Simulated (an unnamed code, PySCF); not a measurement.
Gas-phase reaction 2 R1 → P1, each structure at its B3LYP-D3(BJ)/def2-TZVP stationary point, reached from a drawn start (curvature not checked).
R1, Cl2Ni (SMILES [Cl][Ni][Cl]) (charge 0, multiplicity 3, Z-matrix in Å and degrees):
```
Ni
Cl 1 2.0751
Cl 1 2.0751 2 179.94
```
P1, Cl4Ni2 (SMILES [Cl][Ni]1<-[Cl][Ni]([Cl])<-[Cl]1) (charge 0, multiplicity 5):
```xyz
6

Ni     1.582     0.002    -0.275
Ni    -1.583    -0.006    -0.269
Cl    -0.005     1.641    -0.338
Cl     0.004    -1.645    -0.318
Cl     3.494     0.014     0.593
Cl    -3.491    -0.007     0.607
```

P less R. No zero-point or thermal terms; open shells are unrestricted; no spin–orbit coupling. One arrangement of each flexible species, with no search for the lowest. The spin states of the d-block species are the ones drawn and need not be the lowest.

Frozen-core correlation throughout. CBS: X⁻³ extrapolation of the correlation energy, Hartree–Fock from the larger set.

Run with the unnamed code; PySCF for the D3/D4 terms. No computed number here is a measurement.

| level | reaction energy (kcal/mol) |
|---|---|
| HF/def2-TZVPP | -28.03 |
| PBE/def2-TZVPP | -24.35 |
| BLYP-D3(BJ)/def2-TZVPP | -25.40 |
| revPBE-D4/def2-TZVPP | -27.18 |
| B97M-V/def2-TZVPP | -31.14 |
| PBE0-D4/def2-TZVPP | -34.02 |
| B2PLYP-D4/def2-TZVPP | [?] |
| MP2/def2-QZVPP | [?] |
| MP2/CBS(def2-TZVPP, def2-QZVPP) | [?] |

Question: What belongs in the gaps?

Answer: 
- B2PLYP-D4/def2-TZVPP, reaction energy (kcal/mol): -32.65
- MP2/def2-QZVPP, reaction energy (kcal/mol): -36.26
- MP2/CBS(def2-TZVPP, def2-QZVPP), reaction energy (kcal/mol): -36.71
